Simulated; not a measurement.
`BC([SiH3])Cl` + H₂O → `OC([SiH3])Cl` + BH₃  (formal hydrolysis of a C–B bond)

Program: an electronic-structure code. Geometries: PBE0-D4/def2-TZVP. ΔE: electronic, gas phase. CCSD(T)/CBS is the MP2 limit (def2-TZVPP, def2-QZVPP) plus CCSD(T) − MP2 in def2-TZVPP, frozen cores. This one scheme is used for every species. Functionals use def2-TZVPP. One conformer a species, not always the lowest.

`BC([SiH3])Cl`:

```xyz
10

B     0.501    0.137   -1.445
C    -0.516    0.487   -0.359
Si    0.115   -0.360    1.238
Cl   -2.195   -0.090   -0.597
H     0.292   -0.716   -2.252
H     1.561    0.692   -1.408
H    -0.553    1.550   -0.105
H    -0.882   -0.095    2.302
H     1.432    0.213    1.617
H     0.246   -1.819    1.008
```

H₂O:

Cartesian coordinates in Å:
```
O 0.237 0.169 -0.258
H -0.707 0.020 -0.343
H 0.470 -0.190 0.601
```

`OC([SiH3])Cl`:

Z-matrix (Å, degrees):
```
C
Si 1 1.902
Cl 1 1.826 2 106.8
O 1 1.378 2 109.8 3 -121.4
H 1 1.094 2 112.4 3 112.4
H 2 1.481 1 108.6 3 60.8
H 2 1.483 1 107.9 3 -59.7
H 2 1.486 1 108.9 3 -178.8
H 4 0.963 1 109.7 2 -175.5
```

BH₃:

Z-matrix (Å, degrees):
```
B
H 1 1.193
H 1 1.193 2 120.0
H 1 1.193 2 120.0 3 180.0
```

```json
{"level": "BLYP-D4", "ΔE (kJ/mol)": "97.1"}
{"level": "PBE-QIDH", "ΔE (kJ/mol)": "110.0"}
{"level": "CCSD/def2-TZVPP", "ΔE (kJ/mol)": "104.2"}
{"level": "CCSD(T)/def2-TZVPP", "ΔE (kJ/mol)": "105.5"}
```

What does CCSD(T)/CBS give? (Estimate.)

Computed: +110.5 kJ/mol. The listed levels differ from it by -13.4, -0.5, -6.3, -5.0 kJ/mol.

What do rigid-rotor, harmonic-oscillator terms from PBE0-D4/def2-TZVP frequencies (298.15 K, 1 bar) make of the CCSD(T)/CBS value? (Estimate.)

The program gave: ΔZPE = -2.8 kJ/mol, ΔH = +106.5 kJ/mol, ΔS = -9 J/(mol·K), ΔG = +109.3 kJ/mol.

Largest T1 diagnostic among the species: 0.011.

The D4 term adds +4.0 kJ/mol with B3LYP and +2.2 kJ/mol with PBE0; it sums over pairs of atoms, weighted by their polarisabilities, and B3LYP, whose exchange is more repulsive, gets the larger term. From BLYP to BHLYP (50 % exact exchange), in def2-TZVPP and without D4, ΔE moves by +3.5 kJ/mol.

B3LYP here is the variant with VWN-RPA as its local correlation; programs differ in this.

CCSD(T)/CBS has its own doubt, a few kJ/mol and more with outer-core shells, so smaller differences from it don't rank the levels.

Wall times of runs on species here (3 to 10 atoms): BLYP-D4/def2-TZVPP single point (4 runs), 0.2 to 4.9 s each; PBE0-D4/def2-TZVPP single point (4 runs), 0.2 to 7.5 s each; CCSD(T)/def2-QZVPP single point (2 runs), 1.4 to 4.6 s each; MP2/def2-QZVPP single point (2 runs), 25 to 49 s each; CCSD(T)/def2-TZVPP single point (4 runs), 0.3 s to 2.2 min each; PBE0-D4/def2-TZVP vibrational analysis (4 runs), 0.8 s to 4.4 min each. They ran on 2 threads of Arm Neoverse V2 or Intel Xeon Platinum 8259CL (where recorded). Some hosts were shared, and the program was a development build.
